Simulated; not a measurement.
Vertical singlet–triplet gap (eV) of eight silicon and germanium compounds: PBE beside PBE0, computed with an electronic-structure code for isolated molecules in the bases named; differences from unrounded values. The eight are the first of their class met in an unordered collection, after screening for sound electronic states; none was chosen by its value. Functionals give these values as differences of separate SCF runs (ΔSCF), EOM-CCSD as a root; each molecule has one DFT geometry for both levels.

| molecule | basis | PBE0 |
|---|---|---|
| C2H9NSi3, SMILES [SiH3]C1=N[SiH2][SiH2]C1 | def2-SVPD | 3.07 |
| CH7NOSi2, SMILES [SiH2]1CN[SiH2]O1 | def2-TZVPD | 5.28 |
| ClF2H3Si2, SMILES F[SiH]([SiH2]Cl)F | def2-SVPD | 5.35 |
| Si(F)2(Br)(OH) (BrF2HOSi), SMILES F[Si](Br)(O)F | def2-SVPD | 7.09 |
| difluoromethyl(methyl)silane (C2H6F2Si), SMILES C[SiH2]C(F)F | def2-SVPD | 7.41 |
| C₃H₄ClNSi, SMILES Cl[Si@@H]1C=CN=C1 | def2-SVPD | 2.66 |
| Ge(H)2(Me)(vinyl) (C₃H₈Ge), SMILES C=[CH][GeH2][CH3] | def2-SVPD | 4.19 |
| C3H11FSi2, SMILES C(C)([SiH2][SiH2]F)C | def2-SVPD | 5.27 |

Question: Estimate the PBE values and say how PBE differs from PBE0 over the set. (An estimate is asked for; the answer gives what the named calculation found.)

Answer: 
```
molecule                                                       PBE  difference
------------------------------------------------------------  ----  ----------
C2H9NSi3, SMILES [SiH3]C1=N[SiH2][SiH2]C1                     3.04       -0.03
CH7NOSi2, SMILES [SiH2]1CN[SiH2]O1                            5.00       -0.28
ClF2H3Si2, SMILES F[SiH]([SiH2]Cl)F                           4.93       -0.42
Si(F)2(Br)(OH) (BrF2HOSi), SMILES F[Si](Br)(O)F               6.61       -0.47
difluoromethyl(methyl)silane (C2H6F2Si), SMILES C[SiH2]C(F)F  6.79       -0.62
C₃H₄ClNSi, SMILES Cl[Si@@H]1C=CN=C1                           2.45       -0.21
Ge(H)2(Me)(vinyl) (C₃H₈Ge), SMILES C=[CH][GeH2][CH3]          4.36        0.17
C3H11FSi2, SMILES C(C)([SiH2][SiH2]F)C                        4.93       -0.34
```
PBE lies below PBE0 in 7 and above it in 1 of the eight; the mean signed difference is -0.28 and the largest -0.62 eV.
